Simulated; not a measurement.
Reactions of `CC(F)C1=C[SiH2]1`.

Isolated molecules relaxed with PBE0-D4/def2-TZVP; ΔE leaves out vibrations. CCSD(T)/CBS is the MP2 limit (def2-TZVPP, def2-QZVPP) plus CCSD(T) − MP2 in def2-TZVPP, frozen cores. This one scheme is used for every species. Functionals use def2-TZVPP. def2 core potentials past Kr. For Ga, I outer-core shells are correlated without core-valence functions, which leaves a few kJ/mol of doubt a bond. Scalar relativity is left out up to krypton. Each species was taken in one conformer, which may not be the lowest.

| reaction | ωB97X-V (eV) | r2SCAN-D4 (eV) | PBE0-D4 (eV) |
| --- | --- | --- | --- |
| `CC(F)C1=C[SiH2]1` + HI → `IC1=C[SiH2]1` + `CCF` | 0.21 | 0.13 | 0.15 |
| `CC(F)C1=C[SiH2]1` + `OCF` → `FCOC1=C[SiH2]1` + `CCF` | 0.33 | 0.31 | 0.34 |
| `CC(F)C1=C[SiH2]1` + `[NH2][GaH][OH]` → `CC(F)[O][GaH][NH2]` + `C1=C[SiH2]1` | 0.10 | 0.11 | 0.16 |
| `CC(F)C1=C[SiH2]1` + `C#CO` → `C#COC(C)F` + `C1=C[SiH2]1` | 0.25 | 0.25 | 0.32 |

Problem. Give the CCSD(T)/CBS values in the same order. (Best estimate.)

Solution. The program gave: 0.11, 0.41, 0.17, 0.30 eV.

Largest T1 diagnostic: 0.014, for `[NH2][GaH][OH]`.

Wall-clock times of runs on species here: PBE0-D4/def2-TZVP vibrational analysis (8 runs), 3.6 s to 2.3 min each. They ran on 2 to 4 threads of various AMD EPYC, Arm Neoverse and Intel Xeon processors (where recorded), plus one NVIDIA H100 GPU for one of the runs. Some shared hosts and GPUs; development build.
